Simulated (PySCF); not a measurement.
## SiGeH6O4

SiGeH6O4 is a small molecule, neutral, singlet. The structure, one conformer, was relaxed in the gas phase by PBE0-D3(BJ)/def2-SVP. No frequency run checks that it is a minimum.

SMILES: [OH][Ge]([OH])([OH])[O][SiH3]

Coordinates in Å:
```
O1      2.211   -0.824   -0.780
Ge2     0.553   -0.772   -0.208
O3     -0.313   -2.060   -1.021
O4      0.340   -1.009    1.517
O5     -0.064    0.835   -0.525
Si6    -1.129    1.795    0.334
H7      2.629    0.044   -0.751
H8      0.044   -2.240   -1.898
H9      0.173   -1.930    1.745
H10    -2.320    1.012    0.779
H11    -0.457    2.391    1.526
H12    -1.567    2.888   -0.580
```

Shieldings: GIAO PBE0/pcSseg-1. Shifts are against computed references at the same level: H TMS (σ 31.27 ppm), Si TMS (σ 352.0 ppm). Core levels by delta-SCF with SCAN, pcX-2 on the ionised atom and pcseg-1 elsewhere, spin-free X2C (2p3/2 is the spin-free 2p value less a third of a first-order spin-orbit splitting); from the vacuum level, for chosen atoms.

Q: Give the NMR and core-level values of the distinct atoms.

A: 
| atoms | bonded to | σ (ppm) | δ (ppm) | core level (eV) |
| --- | --- | --- | --- | --- |
| O1 | 1 Ge + 1 H | 283.6 | - | 1s 538.69 |
| Ge2 | 4 O | 1350.0 | - | - |
| O3 | 1 Ge + 1 H | 289.4 | - | 1s 538.77 |
| O4 | 1 Ge + 1 H | 287.9 | - | 1s 538.68 |
| O5 | 1 Ge + 1 Si | 293.7 | - | 1s 537.86 |
| Si6 | 1 O + 3 H | 382.6 | -30.6 | 2p3/2 107.47 |
| H7 | 1 O | 29.75 | 1.51 | - |
| H8 | 1 O | 29.69 | 1.57 | - |
| H9 | 1 O | 29.62 | 1.65 | - |
| H10 H11 H12 | 1 Si | 26.21 | 5.06 | - |

Values are those of this one static structure, with the three H of a rotating XH3 group averaged; atoms that internal rotation interchanges would show their mean in an NMR spectrum.

Q: Which of O1, O3, O4, O5 holds its core electrons tightest, and by how much against the loosest?

A: O3 (bonded to 1 Ge + 1 H), by 0.91 eV over O5 (bonded to 1 Ge + 1 Si).

Q: By CAM-B3LYP/def2-SVPD (TDDFT singlets, Tamm-Dancoff triplets, ionisation by delta-SCF), where does absorption start, and what does vertical ionisation take?

A: The lowest singlet lies at 7.18 eV (f 0.005), the strongest of the first 6 at 7.98 eV (f 0.124), the lowest triplet at 6.82 eV; vertical ionisation takes 11.22 eV.

Shieldings and excitations lack spin-orbit coupling, which matters at and next to atoms heavier than Zn.

Time and hardware: 3 timed runs behind this (inputs of 12 atoms) took 15 s to 3.1 min of wall time each, on one thread of Intel Xeon 6975P-C. For example: PBE0/pcSseg-1 NMR shielding, 15 s; TDDFT CAM-B3LYP/def2-SVPD, 3.1 min. This isn't a like-for-like benchmark. The hosts were shared with other jobs, which can slow a run.
